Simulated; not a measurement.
Results of a calculation; reference values are marked as such.
Species: the francium ion Fr2+. Configuration: [Hg] 6p5.

Level of theory: scalar-relativistic Kohn-Sham, Slater X-alpha with alpha = 0.783, spin-polarised, spherical densities, point nucleus; open shells are filled with parallel spins first (spin-orbit coupling, left out, can overturn this in heavy ions) (a radial shooting solver on a logarithmic mesh with Libxc functionals).

Energy parts (eV):
part                   energy
total              -661439.50
kinetic             762174.26
electron-nucleus  -1659796.06
Hartree             249189.47
exchange            -13007.17

Orbitals (lengths in bohr, moments of r in powers of bohr; r(90%) holds 90 % of the orbital's charge):
orbital  occ.  eigenvalue (eV)  r(90%)
1s up       1        -101525.1  0.0272
1s down     1        -101525.1  0.0272
2s up       1        -18612.72  0.0969
2s down     1        -18612.70  0.0969
2p up       3        -15741.28  0.0934
2p down     3        -15741.25  0.0934
3s up       1        -4611.110   0.235
3s down     1        -4611.088   0.235
3p up       3        -3801.719   0.244
3p down     3        -3801.695   0.244
3d up       5        -3040.001   0.229
3d down     5        -3039.979   0.229
4s up       1        -1131.223   0.500
4s down     1        -1131.188   0.500
4p up       3        -865.9796   0.541
4p down     3        -865.9412   0.541
4d up       5        -579.0977   0.579
4d down     5        -579.0557   0.578
4f up       7        -267.2428   0.618
4f down     7        -267.1983   0.618
5s up       1        -241.3014    1.06
5s down     1        -241.2040    1.06
5p up       3        -162.4419    1.21
5p down     3        -162.3270    1.20
5d up       5         -75.8160    1.51
5d down     5         -75.5925    1.50
6s up       1         -45.1681    2.45
6s down     1         -44.3169    2.45
6p up       3         -27.7554    3.05
6p down     2         -26.7992    3.07

The highest occupied level is 6p down at -26.799 eV. For comparison, the ionisation energy in NIST's Atomic Spectra Database is 34 eV (semi-empirical). In exact Kohn-Sham theory the highest level is minus the ionisation energy, but local and semilocal functionals leave it too shallow, through self-interaction and a potential that decays too fast; potentials with the right tail come closer.

The calculation behind this took 0.41 s on one thread (processor not recorded).
